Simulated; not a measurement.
Input (B3LYP-D3(BJ)/def2-TZVP):

Input:
```yaml
crystal:
  periodic: [false, false, false]
  atoms:
    - {symbol: Y, position_ang: [0.93674496, 0.56633203, 0.21241815]}
    - {symbol: F, position_ang: [-0.90009015, 0.79386929, -1.19801981]}
    - {symbol: F, position_ang: [-0.08475410, -1.36499043, 1.01346929]}
basis:
  gaussian:
    orbitals: def2-TZVP
hamiltonian:
  xc: b3lyp
  dispersion: d3bj
magnetization: {spin_polarized: true, initial_magnetization: 1}
relax: {f_tol: 0.002, max_steps: 150}
```

End of the output:

```
these checks for a lower state are left out or cut short: starts, cluster_reference, orbital_swaps, neighbouring_geometries, increment
integrals: 0.03 GiB planned
679 factors; their error is unknown
mean field: 0.33 GiB planned
mean field -6483.36898373 eV, -238.2594155667 hartree, gradient 8.7e-6 eV, S^2 0.750286; 0 other end points of the search recorded, 0 dependent functions left out
the calculation of the forces begins
reference -6483.36921741 eV, -238.2594241544 hartree; 15, 14 occupied and 87, 88 virtual orbitals, 679 factors
relax step   4: F+E_penalty+E_count = -6483.43442287 eV  Δ(F+E_penalty+E_count) = -1.262e-1 eV  max|allowed force component| = 1.219e-1 eV/Å  Δτ_max = 0.0897 Å  (35 SCF iters, accepted)
these checks for a lower state are left out or cut short: starts, cluster_reference, orbital_swaps, neighbouring_geometries, increment
integrals: 0.03 GiB planned
679 factors; their error is unknown
mean field: 0.33 GiB planned
mean field -6483.38246071 eV, -238.2599108366 hartree, gradient 1.6e-5 eV, S^2 0.750281; 0 other end points of the search recorded, 0 dependent functions left out
the calculation of the forces begins
reference -6483.38269569 eV, -238.2599194718 hartree; 15, 14 occupied and 87, 88 virtual orbitals, 679 factors
relax step   5: F+E_penalty+E_count = -6483.44741720 eV  Δ(F+E_penalty+E_count) = -1.299e-2 eV  max|allowed force component| = 1.394e-1 eV/Å  Δτ_max = 0.0621 Å  (34 SCF iters, accepted)
these checks for a lower state are left out or cut short: starts, cluster_reference, orbital_swaps, neighbouring_geometries, increment
integrals: 0.03 GiB planned
679 factors; their error is unknown
mean field: 0.33 GiB planned
mean field evaluation 64: about -6483.3508 eV, gradient 1.1e-2 eV
mean field -6483.38420451 eV, -238.2599749199 hartree, gradient 2.3e-5 eV, S^2 0.750278; 0 other end points of the search recorded, 0 dependent functions left out
the calculation of the forces begins
reference -6483.38443934 eV, -238.2599835500 hartree; 15, 14 occupied and 87, 88 virtual orbitals, 679 factors
relax step   6: F+E_penalty+E_count = -6483.44906002 eV  Δ(F+E_penalty+E_count) = -1.643e-3 eV  max|allowed force component| = 1.927e-2 eV/Å  Δτ_max = 0.0200 Å  (33 SCF iters, accepted)
these checks for a lower state are left out or cut short: starts, cluster_reference, orbital_swaps, neighbouring_geometries, increment
integrals: 0.03 GiB planned
679 factors; their error is unknown
mean field: 0.33 GiB planned
mean field -6483.38428574 eV, -238.2599779054 hartree, gradient 1.7e-5 eV, S^2 0.750278; 0 other end points of the search recorded, 0 dependent functions left out
the calculation of the forces begins
reference -6483.38452066 eV, -238.2599865384 hartree; 15, 14 occupied and 87, 88 virtual orbitals, 679 factors
relax step   7: F+E_penalty+E_count = -6483.44910933 eV  Δ(F+E_penalty+E_count) = -4.931e-5 eV  max|allowed force component| = 5.038e-4 eV/Å  Δτ_max = 0.0042 Å  (34 SCF iters, accepted)
integrals: 0.03 GiB planned
679 factors; their error is unknown
mean field: 0.33 GiB planned
mean field evaluation 96: about -6483.3843 eV, gradient 2.7e-5 eV
mean field -6483.38428574 eV, -238.2599779054 hartree, gradient 1.7e-5 eV, S^2 0.750278; 1 other end points of the search recorded, 0 dependent functions left out
the calculation of the forces begins
reference -6483.38452066 eV, -238.2599865384 hartree; 15, 14 occupied and 87, 88 virtual orbitals, 679 factors
Total energy: -6483.44934424 eV, -238.2623687611 hartree
Atom 0 at     0.570962     0.348294     0.134437 Å, force    -0.000479    -0.000285    -0.000102 eV/Å
Atom 1 at    -0.738984     0.960563    -1.218112 Å, force     0.000376    -0.000219     0.000421 eV/Å
Atom 2 at     0.119923    -1.313646     1.111543 Å, force     0.000103     0.000504    -0.000319 eV/Å
Dipole moment:     0.541274     0.322638     0.115400 e Å
```
